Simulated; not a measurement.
`[NH2][Al]([OH])[CH2][SiH3]` + `F[SiH2]N[SiH3]` → `F[SiH2]N([SiH3])[SiH3]` + `[CH3][Al]([NH2])[OH]`  (ligand exchange at the Si–C bond)

Gas-phase electronic energies from the program, PBE0-D4/def2-TZVP geometries. CCSD(T)/CBS adds triple-zeta CCSD(T) − MP2 to the extrapolated MP2 energy (def2 sets, frozen cores). This one scheme is used for every species. Functionals use def2-TZVPP. B3LYP here is the variant with VWN-RPA as its local correlation; programs differ in this. One conformer a species, not always the lowest.

Problem. Is it downhill or uphill in electronic energy at CCSD(T)/CBS, and by how much? (Best estimate.)

Solution. Computed: Downhill: ΔE = -10.5 kcal/mol.

Problem. What do these levels give: BHLYP-D4, ωB97M-V, B3LYP, r2SCANh, CCSD(T)/def2-SVP, HF/CBS(def2)? (Estimate.)

Solution. Computed: BHLYP-D4 -11.4, ωB97M-V -10.1, B3LYP -9.2, r2SCANh -9.6, CCSD(T)/def2-SVP -9.6, HF/CBS(def2) -11.1 kcal/mol.

Largest T1 diagnostic among the species: 0.012.

Leaving LDA and LC-ωPBE aside and taking each functional with its dispersion term where it has one, the values, not all of them listed here, spread over 2.7 kcal/mol, from BHLYP-D4 to PBE-D4. From BLYP to BHLYP (50 % exact exchange), in def2-TZVPP and without D4, ΔE moves by −1.3 kcal/mol.

Wall-clock times of runs on species here: PBE0-D4/def2-TZVP vibrational analysis (4 runs), 46 s to 3.6 min each. They ran on 2 to 4 threads of various AMD EPYC and Arm Neoverse processors (where recorded), plus one NVIDIA H100 GPU for one of the runs. Some shared hosts and GPUs; development build.
